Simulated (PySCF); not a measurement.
CaCl2, SMILES [Cl][Ca][Cl]. Heavy atoms are numbered as in [Ca:1]([Cl:2])[Cl:3].

Geometry optimised at r2SCAN-D4/def2-TZVP. The isomer is the one that the SMILES or the coordinates give; other isomers of the formula were not compared.

The numbers are results of PBE/def2-TZVPD (PySCF), not measurements.

ESP charges are fitted to the potential on shells at 1.4 to 2.0 van der Waals radii. Atomic charges (e), one atom of each kind:

| atom | IAO | ESP fit | meta-Löwdin |
|---|---|---|---|
| Ca1 | 1.82 | 1.02 | ? |
| Cl2 | -0.91 | -0.51 | ? |

### Question
What belongs in the gaps? (Estimate from the structure and the level; the computed values follow.)

### Answer

- Ca1, meta-Löwdin: 1.63
- Cl2, meta-Löwdin: -0.81
